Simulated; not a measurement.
Reaction (ligand exchange at a Ge–N bond): `[CH3][GeH]([NH2])[OH]` + H₂Se → `[CH3][GeH]([OH])[SeH]` + NH₃

Computed with an electronic-structure code on PBE0-D4/def2-TZVP structures; ΔE is electronic, products minus reactants. CCSD(T)/CBS is the MP2 limit (def2-TZVPP, def2-QZVPP) plus CCSD(T) − MP2 in def2-TZVPP, frozen cores. This one scheme is used for every species. Functionals use def2-TZVPP. B3LYP here is the variant with VWN-RPA as its local correlation; programs differ in this. For Ge, Se outer-core shells are correlated without core-valence functions, which leaves a few kJ/mol of doubt a bond. Scalar relativity is left out up to krypton. One conformer a species, not always the lowest.

```json
{"level": "r2SCAN-D4", "ΔE (kJ/mol)": "-59.1", "difference from CCSD(T)/CBS": "-3.9"}
{"level": "B3LYP-D4", "ΔE (kJ/mol)": "-58.2", "difference from CCSD(T)/CBS": "-3.0"}
{"level": "ωB97X-V", "ΔE (kJ/mol)": "-52.3", "difference from CCSD(T)/CBS": "2.9"}
{"level": "B2PLYP", "ΔE (kJ/mol)": "-54.4", "difference from CCSD(T)/CBS": "0.8"}
{"level": "PBE", "ΔE (kJ/mol)": "-61.0", "difference from CCSD(T)/CBS": "-5.8"}
{"level": "PBE0", "ΔE (kJ/mol)": "-59.8", "difference from CCSD(T)/CBS": "-4.6"}
{"level": "B3LYP", "ΔE (kJ/mol)": "-55.0", "difference from CCSD(T)/CBS": "0.2"}
{"level": "HF/def2-TZVPP", "ΔE (kJ/mol)": "-48.9", "difference from CCSD(T)/CBS": "6.3"}
{"level": "MP2/def2-TZVPP", "ΔE (kJ/mol)": "-56.2", "difference from CCSD(T)/CBS": "-1.0"}
{"level": "CCSD/def2-TZVPP", "ΔE (kJ/mol)": "-50.3", "difference from CCSD(T)/CBS": "4.9"}
{"level": "CCSD(T)/def2-TZVPP", "ΔE (kJ/mol)": "-51.7", "difference from CCSD(T)/CBS": "3.5"}
{"level": "HF/def2-QZVPP", "ΔE (kJ/mol)": "-48.3", "difference from CCSD(T)/CBS": "6.9"}
{"level": "MP2/def2-QZVPP", "ΔE (kJ/mol)": "-58.0", "difference from CCSD(T)/CBS": "-2.8"}
{"level": "HF/CBS(def2)", "ΔE (kJ/mol)": "-48.2", "difference from CCSD(T)/CBS": "7.0"}
{"level": "MP2/CBS(def2)", "ΔE (kJ/mol)": "-59.7", "difference from CCSD(T)/CBS": "-4.5"}
{"level": "CCSD/CBS(def2)", "ΔE (kJ/mol)": "-53.8", "difference from CCSD(T)/CBS": "1.4"}
{"level": "CCSD(T)/CBS", "ΔE (kJ/mol)": "-55.2", "difference from CCSD(T)/CBS": "0"}
```

Largest T1 diagnostic among the species: 0.011.

The D4 term adds −3.2 kJ/mol with B3LYP and −1.8 kJ/mol with PBE0; it sums over pairs of atoms, weighted by their polarisabilities, and B3LYP, whose exchange is more repulsive, gets the larger term.

CCSD(T)/CBS has its own doubt, a few kJ/mol and more with outer-core shells, so smaller differences from it don't rank the levels.

Wall-clock times of runs on species here (3 to 11 atoms): PBE0-D4/def2-TZVPP single point (4 runs), 0.46 to 4 s each on 2 to 4 threads; r2SCAN-D4/def2-TZVPP single point (4 runs), 1.3 to 5 s each on 2 to 4 threads; wB97X-V/def2-TZVPP single point (4 runs), 1.3 to 10 s each on 2 to 4 threads; CCSD(T)/def2-QZVPP single point (2 runs), 7.5 to 10 s each on 2 threads; PBE0-D4/def2-TZVP relaxation (4 runs), 2.4 to 87 s each on 2 to 4 threads; CCSD(T)/def2-TZVPP single point (4 runs), 1.4 s to 4.4 min each on 2 to 4 threads. They ran on various AMD EPYC, Arm Neoverse and Intel Xeon processors. The hosts were shared with other jobs. The program was a development build.
